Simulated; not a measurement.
`C[CH2][Zn][Cl]` + `C=CBCl` → `C[CH2][ZnH]` + `C=CB(Cl)Cl` at 500 K and 1 bar (redistribution).

Computed with an electronic-structure code on PBE0-D4/def2-TZVP structures; ΔE is electronic, products minus reactants. CBS: MP2 limit from def2 TZ/QZ plus the TZ coupled-cluster correction, frozen cores. Scalar relativity is left out up to krypton. One conformer a species, not always the lowest.

| species | CCSD(T)/CBS energy (Eh) | H − E (kJ/mol) | S (J/(mol·K)) |
| --- | --- | --- | --- |
| `C[CH2][Zn][Cl]` | -2317.32947 | 212.2 | 387.0 |
| `C=CBCl` | -563.09944 | 181.4 | 342.8 |
| `C[CH2][ZnH]` | -1858.07157 | 219.3 | 345.1 |
| `C=CB(Cl)Cl` | -1022.33002 | 167.7 | 379.3 |

H − E and S are ideal-gas, rigid-rotor, harmonic terms from PBE0-D4/def2-TZVP, for one conformer and one mirror image of each species. 1 Eh = 2625.50 kJ/mol, R = 8.31446 J/(mol·K).

Question: By hand: ΔE, ΔH, ΔS and ΔG.

Answer: ΔE = (-1858.07157) + (-1022.33002) − (-2317.32947) − (-563.09944) = 0.02732 Eh = 71.7 kJ/mol. Δ(H − E) = 219.3 + 167.7 − 212.2 − 181.4 = -6.6, so ΔH = 65.1 kJ/mol. ΔS = 345.1 + 379.3 − 387.0 − 342.8 = -5.4 J/(mol·K). ΔG = 65.1 − 500 × (-5.4)/1000 = 67.8 kJ/mol.

Question: By hand: the equilibrium constant, and the temperature at which ΔG would vanish if ΔH and ΔS stayed fixed.

Answer: log₁₀ K = −ΔG/(RT ln 10) = -7.1. ΔH and −TΔS have one sign here, so there is no such temperature.

The number of gas molecules stays the same, so ΔS is small and ΔH decides. A doubt of 5 kJ/mol in ΔE shifts log₁₀ K by 0.5 here. Other conformers and mirror images would add mixing entropy, several J/(mol·K) or more a flexible species. These are equilibria of isolated gas molecules and say nothing of rates. Largest T1 diagnostic: 0.013 (customary marks: 0.02 for closed shells, 0.045 for open ones).

ΔS is within the doubt of such terms, so its sign, and with it that verdict, could turn.

Wall times of runs on species here (8 to 9 atoms): PBE0-D4/def2-TZVP relaxation (4 runs), 11 to 18 s each; PBE0-D4/def2-TZVP vibrational analysis (4 runs), 71 s to 1.7 min each. They ran on 2 to 4 threads of Arm Neoverse V1 or Arm Neoverse V2 (where recorded). Some hosts were shared, so the times are rough. The program was a development build.
